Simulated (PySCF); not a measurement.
IPb (SMILES [I][Pb]), doublet, at a GFN2-xTB geometry (such geometries of metal compounds can be far from the true shape) (the spin is typed, not shown lowest) (core potentials on I, Pb), atoms displaced at random by about 0.05 Å a coordinate.

Here is a job for PySCF.
```python
from pyscf import gto, scf, dft
from pyscf.geomopt import geometric_solver

mol = gto.Mole()
mol.atom = '''
    Pb    0.098174   -0.070046   -1.082776
    I    -0.029033    0.042620    1.679014
'''
mol.basis = 'def2-svp'
mol.ecp = {'I': 'def2-svp', 'Pb': 'def2-svp'}
mol.charge = 0
mol.spin = 1
mol.verbose = 3
mol.build()

def method(m):
    mf = dft.UKS(m)
    mf.xc = 'b3lyp'
    return mf

conv, mol_eq = geometric_solver.kernel(method(mol), maxsteps=100)
print('optimisation converged:', conv)
print(mol_eq.tostring(format='xyz'))
mf = method(mol_eq)
mf.kernel()
```

Q: Give the nuclear repulsion energy at the geometry optimised with B3LYP/def2-SVP (PySCF).

A: 101.9855 Eh

Q: Estimate the <S^2> that B3LYP/def2-SVP returns for this input.

A: 0.752

Q: What is the computed dipole moment (B3LYP/def2-SVP)?

A: 3.32 D

Q: Estimate the total energy at the end of the optimisation that B3LYP/def2-SVP returns for this input.

A: -490.7764 Eh

Q: What HOMO energy does B3LYP/def2-SVP give?

A: -4.59 eV

Q: Estimate the number of basis functions that B3LYP/def2-SVP returns for this input.

A: 52

These values are for the optimised geometry, not the starting one, and belong to the state on which the SCF converged, which isn't shown to be the lowest.
